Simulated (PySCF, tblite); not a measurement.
Isomers of C6H11NOSi2, one GFN2-xTB conformer each. Single-point energies are computed at PBE0/pcSseg-1 (PySCF, gas phase, no added dispersion term), electronic only.

**Question.** Rank them by PBE0/pcSseg-1 energy, lowest first (kJ/mol).
A. `[N:1]#[C:2][Si@@H:3]1[CH2:4][C@@H:5]([CH2:6][SiH3:7])[CH:8]=[CH:9][O:10]1` with C4–C5–C6–Si7 -60°, C2–Si3–C4–C5 -78°, Si3–C4–C5–C6 -174°, C4–C5–C8–C9 36°, C8–C9–O10–Si3 -11°
B. `[CH:1]#[C:2][C:3]#[C:4][Si@@H:5]([O:6][CH2:7][CH3:8])[SiH2:9][NH2:10]` with C4–Si5–O6–C7 -58°, Si5–O6–C7–C8 -170°, C4–Si5–Si9–N10 -160°, Si5–Si9–N10–H 44° and -177°
C. `[SiH3:1][O:2][SiH2:3][NH:4][c:5]1[cH:6][cH:7][cH:8][cH:9][cH:10]1` with Si1–O2–Si3–N4 180°, O2–Si3–N4–C5 180°, Si3–N4–C5–C6 180°

**Answer.** C (0.0), A (228.0), B (434.3).

As drawn, the lowest has an aromatic ring, which the highest lacks; the highest has a C≡C bond, an Si–Si bond and an Si–C bond, which the lowest lacks. GFN2-xTB itself gives, in the same order: 0.0, 429.8, 578.9. Both levels put the same isomer lowest; measured from each level's own lowest isomer, the values differ by up to 201.8 kJ/mol (N#C[Si@@H]1C[C@@H](C[SiH3])C=CO1: 429.8 against 228.0).

**Question.** Which frontier levels, dipoles and rotational constants go with these structures?

**Answer.** 
```tsv
SMILES	HOMO (eV, PBE0/pcSseg-1)	LUMO (eV)	dipole (D)	A, B, C (MHz)
[SiH3]O[SiH2]Nc1ccccc1	-6.00	-0.08	1.26	4079, 362.1, 335.2
N#C[Si@@H]1C[C@@H](C[SiH3])C=CO1	-7.12	-0.79	4.03	1398, 619.8, 486.9
C#CC#C[Si@@H](OCC)[SiH2]N	-7.23	-1.41	1.52	1040, 508.0, 361.9
```

**Question.** What happens when harmonic zero-point energies from GFN2-xTB frequencies are added?

**Answer.** 
```
                          SMILES  ZPE (kJ/mol)  electronic (kJ/mol)  with ZPE (kJ/mol)
          [SiH3]O[SiH2]Nc1ccccc1         391.1                  0.0                0.0
N#C[Si@@H]1C[C@@H](C[SiH3])C=CO1         395.3                228.0              232.1
       C#CC#C[Si@@H](OCC)[SiH2]N         387.6                434.3              430.8
```

The zero-point energies span 7.7 kJ/mol. The order is unchanged.

Wall times with 21 atoms in the input: PBE0/pcSseg-1 NMR shielding in PySCF (3 runs), 76 s to 2.2 min each. They ran on one thread of Arm Neoverse N1 or Arm Neoverse V1. The times give a sense of scale. The hosts were shared with other jobs.
